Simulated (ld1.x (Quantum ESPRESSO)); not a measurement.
**BP86 PAW dataset for Pu (Z = 94), scalar-relativistic all-electron reference.**

The input file (ld1.x (Quantum ESPRESSO) 7.5):

```
&input
   title='Pu', zed=94., rel=1, dft='BP', iswitch=3,
   config='[Rn] 5f6 6d0 7s1 7p0',
   nld=4, rlderiv=4.30, eminld=-3.0, emaxld=5.0, deld=0.02
 /
 &inputp
   pseudotype=3, lpaw=.true., tm=.true., lloc=-1, rcloc=1.60,
   nlcc=.true., new_core_ps=.true.,
   which_augfun='BESSEL', rmatch_augfun=0.25,
   file_pseudopw='Pu.UPF', file_wfcaegen='ae.wfc', file_wfcncgen='nc.wfc', file_beta='beta', file_chi='chi', file_wfcusgen='us.wfc'
 /
8
7S  1  0   1.00   0.00  2.40  2.70  0.0
7S  1  0   0.00   2.70  2.40  2.70  0.0
7P  2  1   0.00   0.00  2.50  3.45  0.0
7P  2  1   0.00   2.65  2.50  3.45  0.0
6D  3  2   0.00   0.00  2.85  3.95  0.0
6D  3  2   0.00   0.90  2.85  3.95  0.0
5F  4  3   6.00   0.00  0.30  0.40  0.0
5F  4  3   0.00  -0.25  0.30  0.40  0.0
 &test
   configts(1)='5f6 6d0 7s1 7p0'
 /
```

Command:

```bash
ld1.x < Pu.in > Pu.out
```

Resulting log (shortened: banner, matrices, multipoles, cross overlaps and the repeated all-electron block are left out):

```
[... start of the log left out ...]
     s(6D/6D) =  1.000000  <r> =   3.0713  <r2> =   11.0733  r(max) =   2.3850
     s(7S/7S) =  1.000000  <r> =   3.7441  <r2> =   15.6903  r(max) =   3.3009
     s(7P/7P) =  1.000000  <r> =   5.0549  <r2> =   28.6613  r(max) =   4.4558

     ------------------------ End of All-electron run ------------------------

     --------------------- Generating PAW atomic setup --------------------

      Generating local potential from pseudized AE potential:
      Matching radius rcloc =   1.6000

      Local pseudo, rcloc= 1.619 Estimated cut-off energy=     9.44 Ry

      Computing core charge for nlcc:

       r > 2.42 : true rho core
      Core charge pseudized with two Bessel functions
      Integrated core pseudo-charge :  11.23
      Wfc-us  7S rcutus= 2.669  Estimated cut-off energy=    16.59 Ry
      Wfc-us  7S rcutus= 2.669  Estimated cut-off energy=     9.88 Ry
      Wfc-us  7P rcutus= 3.427  Estimated cut-off energy=    14.25 Ry
      Wfc-us  7P rcutus= 3.427  Estimated cut-off energy=    11.09 Ry
      Wfc-us  6D rcutus= 3.982  Estimated cut-off energy=     7.38 Ry
      Wfc-us  6D rcutus= 3.982  Estimated cut-off energy=     6.82 Ry
      Wfc-us  5F rcutus= 0.399  Estimated cut-off energy=  1245.80 Ry
      Wfc-us  5F rcutus= 0.399  Estimated cut-off energy=  1251.56 Ry

     Required augmentation: BESSEL   radius:    0.250000
     Suggested rho cutoff for augmentation:2446.53 Ry

 %%%%%%%%%%%%%%%%%%%%%%%%%%%%%%%%%%%%%%%%%%%%%%%%%%%%%%%%%%%%%%%%%%%%%%%%%%%%%%
     Error in routine new_paw_hamiltonian (1):
     negative rho
 %%%%%%%%%%%%%%%%%%%%%%%%%%%%%%%%%%%%%%%%%%%%%%%%%%%%%%%%%%%%%%%%%%%%%%%%%%%%%%

     stopping ...
```

The run stopped because the spherical valence density built from the smooth waves and the augmentation charge turned negative at some radius.

The run took about 0.25 s on one core of a shared server CPU.
